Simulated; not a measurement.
Results of a calculation; reference values are marked as such.
Q: These are the eigenvalues of the occupied orbitals of an atom or ion with whole-number occupations (eV). Level of theory: Dirac Kohn-Sham, LB94 model potential, spin-unpolarised, spherical densities, finite nucleus; Fermi nuclear charge, rms radius of each element as measured or else 0.836 A^(1/3) + 0.57 fm (a radial shooting solver on a logarithmic mesh with Libxc functionals).

orbital  eigenvalue
1s1/2     -93643.55
2s1/2     -17163.55
2p1/2     -16532.20
2p3/2     -14057.38
3s1/2     -4405.492
3p1/2     -4114.864
3p3/2     -3559.005
3d3/2     -3077.821
3d5/2     -2960.113
4s1/2     -1256.329
4p1/2     -1128.883
4p3/2     -991.2098
4d3/2     -782.1281
4d5/2     -756.2346
4f5/2     -484.0073
4f7/2     -477.7886
5s1/2     -462.2217
5p1/2     -414.3761
5p3/2     -381.3980
5d3/2     -307.8695

Which element is it, and in what charge state? The configuration may be excited. Open shells, if any, fill j = l - 1/2 first.

A: Z = 84, polonium, charge +15: Po15+ in [Xe] 4f14 5d1. The list shows which subshells hold electrons but not how many an open one holds; the 1s level, -3441.3 hartree, gives Z - s = 83.0 by -(Z - s)^2/2, which with screening and relativity narrows Z to a few neighbours, and the depths of the outer levels then fix element, charge and occupations together.

Cost: the run behind this took 0.12 s of wall time on one thread (processor not recorded).
